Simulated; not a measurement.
Values are calculated unless marked as measured or tabulated.
Q: These are the eigenvalues of the occupied orbitals of an atom or ion with whole-number occupations (hartree). Level of theory: scalar-relativistic Kohn-Sham, LDA (Slater exchange, Perdew-Wang correlation), spin-polarised, spherical densities, finite nucleus; Fermi nuclear charge, rms radius of each element as measured or else 0.836 A^(1/3) + 0.57 fm (a radial shooting solver on a logarithmic mesh with Libxc functionals).

1s up: -4849.768
1s down: -4849.768
2s up: -925.9486
2s down: -925.9471
2p up: -754.9226
2p down: -754.9213
3s up: -237.8883
3s down: -237.8668
3p up: -190.9908
3p down: -190.9685
3d up: -153.4146
3d down: -153.3964
4s up: -62.57274
4s down: -62.55675
4p up: -47.27804
4p down: -47.26314
4d up: -32.99322
4d down: -32.97682
4f up: -18.26438
4f down: -18.24167
5s up: -14.40802
5s down: -14.33897
5p up: -9.54537
5p down: -9.45965
5d up: -4.74100
5d down: -4.64161
6s up: -2.28371
6s down: -2.19169
6p up: -1.15062
6p down: -1.08007
5f up: -0.41707
7s up: -0.36425
5f down: -0.32112

Which element is it, and in what charge state? The configuration may be excited. Open shells, if any, are filled with parallel spins first.

A: Z = 97, berkelium, charge +1: Bk+ in [Rn] 5f9 7s1. The list shows which subshells hold electrons but not how many an open one holds; the 1s level, -4849.8 hartree, gives Z - s = 98.5 by -(Z - s)^2/2, which with screening and relativity narrows Z to a few neighbours, and the depths of the outer levels then fix element, charge and occupations together.

Timing: the run behind this took 0.36 s on one thread (processor not recorded).
